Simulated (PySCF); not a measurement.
## Computed structure and properties of [Gd(MeCN)3]3+

System: [Gd(MeCN)3]3+ (singlet in the valence; each metal's 4f electrons, 7 of them, lie in its core potential, out of spins and levels); start: template (C3v). Method: PySCF 2.14.0, RKS TPSS, Gd lcecp-1-SVP with ECP53, N def2-SVP, C def2-SVP, H def2-SVP; non-relativistic Hamiltonian with scalar-relativistic core potentials where named; density fitting; no spin-orbit coupling.

Input of the relaxation:

```python
mol = gto.M(atom='''
Gd     0.00000     0.00000     0.00000
N      2.53249    -0.00001     0.00000
C      3.69250    -0.00001     0.00000
C      5.15250    -0.00002     0.00000
H      5.51579    -0.00002    -1.02770
H      5.51579     0.89000     0.51380
H      5.51578    -0.89004     0.51380
N     -1.26624     2.19321     0.00000
C     -1.84624     3.19781     0.00000
C     -2.57623     4.46221     0.00000
H     -2.75787     4.77682    -1.02770
H     -3.52866     4.33181     0.51380
H     -1.98709     5.22183     0.51380
N     -1.26626    -2.19320     0.00000
C     -1.84626    -3.19779     0.00000
C     -2.57627    -4.46219     0.00000
H     -2.75791    -4.77680    -1.02770
H     -1.98713    -5.22181     0.51380
H     -3.52869    -4.33179     0.51380''',
    basis={'Gd': 'lcecp-1-SVP', 'N': 'def2-SVP', 'C': 'def2-SVP', 'H': 'def2-SVP'},
    ecp={'Gd': 'lcecp-1-SVP'},
    charge=3, spin=0)
mf = dft.RKS(mol, xc='TPSS')
mf.grids.atom_grid = (50, 194)  # f atoms: unpruned, at least (60, 302)
mf = mf.density_fit()  # fitting sets: Gd AutoAux, N def2-universal-JKFIT, C def2-universal-JKFIT, H def2-universal-JKFIT
mf.conv_tol = 1e-08; mf.max_cycle = 55
mf.kernel(dm0)  # dm0: converged density of the start geometry
# quasi-Newton relaxation in Cartesian coordinates to a largest gradient under 0.00045 Eh/bohr, steps kept in the point group
```

Run from Python with OMP_NUM_THREADS=4; the lines above give its settings. Where DIIS fails, smearing, a level shift and second-order steps follow.
It took 85 s on 4 threads of Arm Neoverse V2, on a shared host, from the converged density of the start.

Course of the relaxation:

```csv
step,energy above end (eV),largest force component within the symmetry (eV/Å)
0,0.7562,3.501
1,0.4491,2.106
2,0.1922,0.834
3,0.0277,0.153
4,0.0005,0.065
5,0.0000,0.018
6,0.0000,0.001
```

Relaxed geometry (C3v):

```xyz
19

Gd    0.0000    0.0000    0.0004
N     2.3104    0.0000    0.0000
C     3.4895    0.0000    0.0004
C     4.9246    0.0000    0.0008
H     5.2946    0.0000   -1.0453
H     5.2960    0.9058    0.5219
H     5.2960   -0.9059    0.5219
N    -1.1552    2.0009    0.0000
C    -1.7447    3.0220    0.0004
C    -2.4623    4.2648    0.0008
H    -2.6473    4.5853   -1.0453
H    -3.4325    4.1336    0.5219
H    -1.8635    5.0394    0.5219
N    -1.1552   -2.0009    0.0000
C    -1.7448   -3.0220    0.0004
C    -2.4623   -4.2648    0.0008
H    -2.6473   -4.5853   -1.0453
H    -1.8635   -5.0394    0.5219
H    -3.4325   -4.1335    0.5219
```

```csv
contact,Å
Gd1–N2 (MeCN),2.310
Gd1–N8 (MeCN),2.310
Gd1–N14 (MeCN),2.310
```

On the finer grid (75, 302):

```json
{
 "HOMO": "-19.77 eV",
 "LUMO": "-14.76 eV",
 "Dipole about the centre of mass": "0.02 D",
 "Set of Mulliken populations of Gd1 outside the core potential": "s 2.16, p 6.16, d 0.81, f 0.04",
 "D3(BJ) dispersion energy (not in the energies)": "-0.499 eV"
}
```

```tsv
atom	Mulliken (e)	Löwdin (e)	spin (e)
Gd1	1.83	1.39	0.00
N2	-0.23	-0.13	0.00
C3	0.03	0.30	0.00
C4	0.06	-0.01	0.00
H5	0.18	0.13	0.00
H6	0.18	0.13	0.00
H7	0.18	0.13	0.00
N8	-0.23	-0.13	0.00
C9	0.03	0.30	0.00
C10	0.06	-0.01	0.00
H11	0.18	0.13	0.00
H12	0.18	0.13	0.00
H13	0.18	0.13	0.00
N14	-0.23	-0.13	0.00
C15	0.03	0.30	0.00
C16	0.06	-0.01	0.00
H17	0.18	0.13	0.00
H18	0.18	0.13	0.00
H19	0.18	0.13	0.00
```

The 4f levels lie in the core potential and are missing. Their spin isn't counted.

No frequency check is given here. The steps kept the symmetry C3v of the start, so a lower state may lie off it.

Taking off one MeCN (charge 0, singlet; the rest: singlet) in vacuum, both parts rigid, costs 4.28 eV; the small basis without counterpoise inflates it. Parting with an electron moved from the ligand to the metal can be far cheaper, even downhill.

Rigid scan of MeCN along the line from its metal, all other atoms held (where the atom bridges, its other bond changes as well):

(distance to N2 (Å), energy (eV)): (2.01, 0.720), (2.11, 0.277), (2.21, 0.060), (2.31, 0.000), (2.41, 0.045), (2.51, 0.159), (2.71, 0.497)

One start shape was tried, so this needn't be the lowest isomer.

An lcecp potential fixes the number of 4f electrons, so in runs with it no electron can move into or out of that shell.
